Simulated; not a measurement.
Results of a calculation; reference values are marked as such.
All-electron atom: Ar2+ in [He] 2s2 2p5 3s2 3p4 4p1 (not the ground configuration).

Code: a radial shooting solver on a logarithmic mesh with Libxc functionals. Model: scalar-relativistic Kohn-Sham, LDA (Slater exchange, Perdew-Wang correlation), spin-polarised, spherical densities, point nucleus; open shells are filled with parallel spins first.

Energy parts (hartree):
total: -516.46937
kinetic: 518.94763
electron-nucleus: -1205.69926
Hartree: 197.38818
exchange-correlation: -27.10591

Orbitals (lengths in bohr, moments of r in powers of bohr):
\begin{tabular}{lrrrr}
orbital & occ. & eigenvalue (hartree) & <r^2> & <r^4> \\ \hline
1s up & 1 & -117.4448 & 0.009930 & 0.0002539 \\
1s down & 1 & -117.3185 & 0.009914 & 0.0002531 \\
2s up & 1 & -13.34189 & 0.1957 & 0.06784 \\
2s down & 1 & -13.16335 & 0.1967 & 0.06848 \\
2p up & 3 & -11.02803 & 0.1649 & 0.05644 \\
2p down & 2 & -10.82044 & 0.1663 & 0.05745 \\
3s up & 1 & -2.31534 & 1.760 & 4.895 \\
3s down & 1 & -2.19954 & 1.800 & 5.147 \\
3p up & 3 & -1.73293 & 2.034 & 6.923 \\
3p down & 1 & -1.62157 & 2.105 & 7.457 \\
4p up & 1 & -0.50247 & 14.77 & 318.1 \\
4p down & 0 & -0.45271 & 15.97 & 377.4 \\
\end{tabular}

The highest occupied level is 4p up at -13.673 eV. Summed over all electrons, <r^2> = 27.78 bohr^2, which gives a Langevin (diamagnetic) susceptibility term of -22 x 10^-6 cm^3/mol. Spin moment in Bohr magnetons: 4.

The calculation behind this took 0.11 s on one thread (processor not recorded).
